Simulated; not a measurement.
Consider the substitution at a C–C bond: `C=C(F)C#CC` + `[OH][GeH3]` → `CC#C[O][GeH3]` + `C=CF`.

Gas-phase electronic energies from the program, PBE0-D4/def2-TZVP geometries. CCSD(T)/CBS adds triple-zeta CCSD(T) − MP2 to the extrapolated MP2 energy (def2 sets, frozen cores). DFT in def2-TZVPP. B3LYP here is the variant with VWN-RPA as its local correlation; programs differ in this. For Ge outer-core shells are correlated without core-valence functions, which leaves a few kJ/mol of doubt a bond. Scalar relativity is left out up to krypton.

`C=C(F)C#CC`:

```xyz
11

C    -1.077   -0.108   -2.315
C    -1.300   -0.079   -1.008
F    -2.563   -0.114   -0.544
C    -0.323   -0.012    0.016
C     0.497    0.045    0.895
C     1.484    0.113    1.950
H    -1.902   -0.160   -3.013
H    -0.064   -0.080   -2.686
H     2.100    1.011    1.851
H     1.000    0.140    2.929
H     2.146   -0.757    1.923
```

`[OH][GeH3]`:

Cartesian coordinates in Å:
```
O -0.393 -1.261 -0.369
Ge 0.221 0.299 0.236
H -1.012 -1.159 -1.095
H 1.175 -0.085 1.371
H -0.949 1.160 0.749
H 0.958 1.046 -0.892
```

`CC#C[O][GeH3]`:

```xyz
11

C     0.036    1.087   -2.275
C    -0.355    0.476   -1.016
C    -0.700   -0.026    0.020
O    -1.089   -0.566    1.132
Ge    0.205   -1.091    2.294
H    -0.487    2.034   -2.435
H     1.109    1.296   -2.297
H    -0.191    0.435   -3.123
H     1.011    0.158    2.665
H    -0.599   -1.664    3.463
H     1.060   -2.139    1.573
```

`C=CF`:

```xyz
6

C    -0.589    0.344   -0.161
C     0.519   -0.266    0.203
F     1.118   -1.179   -0.568
H    -1.069    0.132   -1.108
H    -1.032    1.075    0.502
H     1.053   -0.106    1.132
```

(1) Is it downhill or uphill in electronic energy at CCSD(T)/CBS, and by how much? (Best estimate.)

(2) What do these levels give: PBE-D4, r2SCAN-D4, B3LYP-D4, B2PLYP, r2SCAN, PBE0, B3LYP, HF/def2-TZVPP, CCSD/def2-TZVPP, CCSD(T)/def2-TZVPP, HF/def2-QZVPP, MP2/def2-QZVPP? (Best estimate.)

Largest T1 diagnostic among the species: 0.012.

Results:

(1) Computed: Uphill: ΔE = +79.8 kJ/mol.

(2) The calculation gave: PBE-D4 75.1, r2SCAN-D4 79.4, B3LYP-D4 73.1, B2PLYP 76.8, r2SCAN 79.4, PBE0 74.1, B3LYP 73.5, HF/def2-TZVPP 64.4, CCSD/def2-TZVPP 75.0, CCSD(T)/def2-TZVPP 77.1, HF/def2-QZVPP 64.3, MP2/def2-QZVPP 85.9 kJ/mol.

In def2-TZVPP, CCSD(T) changes the Hartree–Fock value by +12.8 kJ/mol (the triples alone add +2.2 kJ/mol) and MP2 changes it by +20.1 kJ/mol.

Wall-clock times of runs on species here (6 to 11 atoms): PBE-D4/def2-TZVPP single point (4 runs), 0.4 to 2.6 s each; B3LYP-D4/def2-TZVPP single point (4 runs), 0.55 to 5.5 s each; r2SCAN-D4/def2-TZVPP single point (4 runs), 0.75 to 5.5 s each; PBE0-D4/def2-TZVP vibrational analysis (2 runs), 11 to 30 s each; MP2/def2-QZVPP single point (3 runs), 5.5 to 28 s each; CCSD(T)/def2-TZVPP single point (4 runs), 2.5 s to 4.4 min each. They ran on 2 to 4 threads of Arm Neoverse V1 or Intel Xeon 6975P-C (where recorded). Some hosts were shared, and the program was a development build.
